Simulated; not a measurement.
`[CH3][GeH2][C]1=CC1` → `CC1=CC1` + `[GeH2]`  (germylene formation by 1,1-elimination)

Gas-phase electronic energies from the program, PBE0-D4/def2-TZVP geometries. CCSD(T)/CBS is the MP2 limit (def2-TZVPP, def2-QZVPP) plus CCSD(T) − MP2 in def2-TZVPP, frozen cores. DFT in def2-TZVPP. B3LYP here is the variant with VWN-RPA as its local correlation; programs differ in this. For Ge outer-core shells are correlated without core-valence functions, which leaves a few kJ/mol of doubt a bond. Scalar relativity is left out up to krypton. Each species was taken in one conformer, which may not be the lowest.

```json
{"level": "r2SCAN-D4", "ΔE (kJ/mol)": "192.8", "difference from CCSD(T)/CBS": "4.4"}
{"level": "PBE0-D4", "ΔE (kJ/mol)": "184.3", "difference from CCSD(T)/CBS": "-4.1"}
{"level": "B2PLYP", "ΔE (kJ/mol)": "174.6", "difference from CCSD(T)/CBS": "-13.8"}
{"level": "PBE", "ΔE (kJ/mol)": "166.6", "difference from CCSD(T)/CBS": "-21.8"}
{"level": "r2SCAN", "ΔE (kJ/mol)": "190.5", "difference from CCSD(T)/CBS": "2.1"}
{"level": "PBE0", "ΔE (kJ/mol)": "177.1", "difference from CCSD(T)/CBS": "-11.3"}
{"level": "B3LYP", "ΔE (kJ/mol)": "150.2", "difference from CCSD(T)/CBS": "-38.2"}
{"level": "HF/def2-TZVPP", "ΔE (kJ/mol)": "151.5", "difference from CCSD(T)/CBS": "-36.9"}
{"level": "MP2/def2-TZVPP", "ΔE (kJ/mol)": "214.6", "difference from CCSD(T)/CBS": "26.2"}
{"level": "SCS-MP2/def2-TZVPP", "ΔE (kJ/mol)": "197.9", "difference from CCSD(T)/CBS": "9.5"}
{"level": "CCSD/def2-TZVPP", "ΔE (kJ/mol)": "188.7", "difference from CCSD(T)/CBS": "0.3"}
{"level": "CCSD(T)/def2-TZVPP", "ΔE (kJ/mol)": "195.3", "difference from CCSD(T)/CBS": "6.9"}
{"level": "HF/def2-QZVPP", "ΔE (kJ/mol)": "149.5", "difference from CCSD(T)/CBS": "-38.9"}
{"level": "MP2/def2-QZVPP", "ΔE (kJ/mol)": "209.9", "difference from CCSD(T)/CBS": "21.5"}
{"level": "SCS-MP2/def2-QZVPP", "ΔE (kJ/mol)": "194.3", "difference from CCSD(T)/CBS": "5.9"}
{"level": "CCSD/CBS(def2)", "ΔE (kJ/mol)": "181.8", "difference from CCSD(T)/CBS": "-6.6"}
{"level": "CCSD(T)/CBS", "ΔE (kJ/mol)": "188.4", "difference from CCSD(T)/CBS": "0"}
```

Largest T1 diagnostic among the species: 0.012.

The D4 term adds +12.9 kJ/mol with B3LYP and +7.2 kJ/mol with PBE0; it sums over pairs of atoms, weighted by their polarisabilities, and B3LYP, whose exchange is more repulsive, gets the larger term. From PBE to PBE0 (25 % exact exchange), in def2-TZVPP and without D4, ΔE moves by +10.6 kJ/mol. In def2-TZVPP, CCSD(T) changes the Hartree–Fock value by +43.8 kJ/mol (the triples alone add +6.7 kJ/mol) and MP2 changes it by +63.1 kJ/mol.

CCSD(T)/CBS has its own doubt, a few kJ/mol and more with outer-core shells, so smaller differences from it don't rank the levels.

Wall times of runs on species here (3 to 13 atoms): PBE0-D4/def2-TZVPP single point (3 runs), 0.55 to 1.9 s each on 2 to 4 threads, plus one NVIDIA H100 GPU for one of the runs; CCSD(T)/def2-TZVPP single point (3 runs), 1.2 to 39 s each on 2 to 4 threads, plus one NVIDIA H100 GPU for one of the runs; PBE0-D4/def2-TZVP relaxation (3 runs), 2.7 to 8.1 s each on 2 to 4 threads, plus one NVIDIA H100 GPU for one of the runs; PBE0-D4/def2-TZVP vibrational analysis (2 runs), 3 to 58 s each on 2 to 4 threads. They ran on AMD EPYC 7R13 or Arm Neoverse V2 (where recorded). Some hosts and some GPUs were shared, so the times are rough. The program was a development build.
